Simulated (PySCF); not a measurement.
## Removal energies of Rf²⁺ from EOM-IP-GCCSD

Reference: closed-shell Rf²⁺, [Rn] 5f14 7s2; one electron is removed. Calculated with PySCF 2.14, two-component X2C-1e with screened spin-orbit coupling, dyall-v2z with one added diffuse shell each of s, p, d, f type (27s24p17d13f, 275 functions); frozen [Xe] 4f14 5d10; the 234 highest virtual spinors dropped; of the others 104 kept and the rest restored at second order. No Breit or QED terms. Binding energies in eV.

```
level  Koopmans  second order  EOM-CCSD
6p3/2    54.604        56.603    54.231
7s1/2    22.354        23.507    23.606
```

In EOM-CCSD the overlap with the one-orbital guess is low for 6p3/2 (weight 0.83). That can mean mixing with two-hole, one-particle states, where second order and EOM-CCSD lose accuracy, or only a rotation among the degenerate components of the shell; the terms of those configurations are not listed.

For comparison, the ionisation energy of Rf²⁺ is 23.84 ± 0.04 eV (theoretical estimate listed by NIST; NIST Atomic Spectra Database, ionization energies).

Only part of the computed levels is shown.

The PySCF run behind this lasted 33 s of wall time on 8 threads of Intel Xeon Platinum 8259CL. The host was shared with other jobs, which can slow a run. Work shared with other runs, such as the integrals, isn't counted.
